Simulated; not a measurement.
Consider the formal exchange of groups at the Si–Si bond: `CO[Si]([SiH3])(Cl)Cl` + `[SiH3]S` → `[SiH3][SiH2]S` + `CO[SiH](Cl)Cl`.

Computed with an electronic-structure code on PBE0-D4/def2-TZVP structures; ΔE is electronic, products minus reactants. CCSD(T)/CBS adds triple-zeta CCSD(T) − MP2 to the extrapolated MP2 energy (def2 sets, frozen cores). Functionals use def2-TZVPP. Each species was taken in one conformer, which may not be the lowest.

`CO[Si]([SiH3])(Cl)Cl`:

```xyz
12

C     2.108    0.327    0.881
O     0.984    0.345    0.020
Si   -0.465   -0.321    0.306
Si   -1.863    0.075   -1.512
Cl   -1.264    0.466    2.032
Cl   -0.249   -2.340    0.640
H     2.914    0.866    0.385
H     1.878    0.819    1.830
H     2.431   -0.699    1.076
H    -3.183   -0.542   -1.227
H    -2.020    1.540   -1.701
H    -1.271   -0.536   -2.729
```

`[SiH3]S`:

Cartesian coordinates in Å:
```
Si 0.310 -0.419 -0.083
S -0.382 1.351 0.894
H -0.721 -1.488 -0.074
H 1.491 -0.849 0.703
H 0.707 -0.148 -1.488
H -1.406 1.553 0.047
```

`[SiH3][SiH2]S`:

Cartesian coordinates in Å:
```
Si -0.406 -0.099 1.494
Si 0.533 -0.173 -0.647
S -0.792 0.932 -1.918
H -0.528 1.311 1.948
H 0.466 -0.842 2.443
H -1.754 -0.726 1.480
H 1.892 0.432 -0.645
H 0.663 -1.580 -1.114
H -0.075 0.746 -3.040
```

`CO[SiH](Cl)Cl`:

Cartesian coordinates in Å:
```
C 0.026 1.063 0.916
O -0.758 0.298 0.020
Si -0.256 -0.941 -0.883
Cl 1.242 -0.358 -2.146
Cl 0.484 -2.442 0.290
H 0.857 1.545 0.394
H -0.617 1.829 1.348
H 0.423 0.435 1.719
H -1.402 -1.429 -1.657
```

```csv
level,ΔE (kcal/mol)
B97M-V,-0.7
BHLYP,-0.8
CCSD/def2-SVP,-0.7
HF/def2-QZVPP,-1.1
```

(1) What does CCSD(T)/CBS give? (Best estimate.)

Largest T1 diagnostic among the species: 0.012.

Results:

(1) Computed: -0.5 kcal/mol. The listed levels differ from it by -0.2, -0.3, -0.2, -0.6 kcal/mol.

Leaving LDA and LC-ωPBE aside and taking each functional with its dispersion term where it has one, the values, not all of them listed here, spread over 1.5 kcal/mol, from PBE-QIDH to BLYP-D4. The D4 term adds +0.8 kcal/mol with B3LYP and +0.5 kcal/mol with PBE0; it sums over pairs of atoms, weighted by their polarisabilities, and B3LYP, whose exchange is more repulsive, gets the larger term.

B3LYP here is the variant with VWN-RPA as its local correlation; programs differ in this.

CCSD(T)/CBS has its own doubt, a few kJ/mol and more with outer-core shells, so smaller differences from it don't rank the levels.

Wall-clock times of runs on species here (6 to 12 atoms): BLYP-D4/def2-TZVPP single point (4 runs), 1.1 to 11 s each on 2 to 4 threads; PBE0-D4/def2-TZVPP single point (4 runs), 2.4 to 19 s each on 2 to 4 threads; LC-wPBE/def2-TZVPP single point (2 runs), 3.1 to 14 s each on 2 threads; MP2/def2-QZVPP single point (4 runs), 5.5 to 18 s each on 2 to 4 threads, plus one NVIDIA H100 GPU for one of the runs; PBE0-D4/def2-TZVP relaxation (4 runs), 7.5 to 43 s each on 2 to 4 threads, plus one NVIDIA H100 GPU for one of the runs; PBE0-D4/def2-TZVP vibrational analysis (3 runs), 28 s to 2.3 min each on 2 to 4 threads. The processor was Arm Neoverse V1 (where recorded). Some hosts and some GPUs were shared, and the program was a development build.
